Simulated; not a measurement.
The numbers below are computed, except where a source is named.
All-electron atom: Ra39+ in [Kr] 4d10 4f3. Level of theory: scalar-relativistic Kohn-Sham, r2SCAN, spin-polarised, spherical densities, finite nucleus; open shells are filled with parallel spins first (spin-orbit coupling, left out, can overturn this in heavy ions); meta-GGA in the generalised Kohn-Sham scheme; Fermi nuclear charge, rms radius 5.7211 fm (a radial shooting solver on a logarithmic mesh with Libxc functionals).

Normalised radial functions P(r) = r R(r), r in bohr:

```
   r/bohr * 4s up, o 4p up (the largest magnitude, 1.9, reaches the edge; | marks zero, & curves that meet)
 0.001676                             o    *
 0.002422                             |o    *
 0.003472                             |o      *
 0.004976                             | o     *
 0.007132                             |  o    *
  0.01022                             |    o*
  0.01465                             | *     o
    0.021                         *   |          o
  0.03035                  *          |           o
  0.04349                 *           |         o
  0.06234                         *   |o
  0.08936                 o           |           *
   0.1281            o                |                 *
   0.1836                           o *
   0.2631   *                         |                      o
   0.3802   *                         |                          o
   0.5449                   *         |           o
    0.781                            *| o
    1.119                             &
```

4s up: eigenvalue -2610.9 eV, 3 radial nodes at r = 0.0167, 0.0687, 0.183 bohr, <r> = 0.327 bohr, 90 % of the charge inside 0.465 bohr. 4p up: eigenvalue -2311.1 eV, 2 radial nodes at r = 0.0640, 0.188 bohr, <r> = 0.344 bohr, 90 % of the charge inside 0.493 bohr.

The run behind this took 0.2 s of wall time on one thread (processor not recorded).
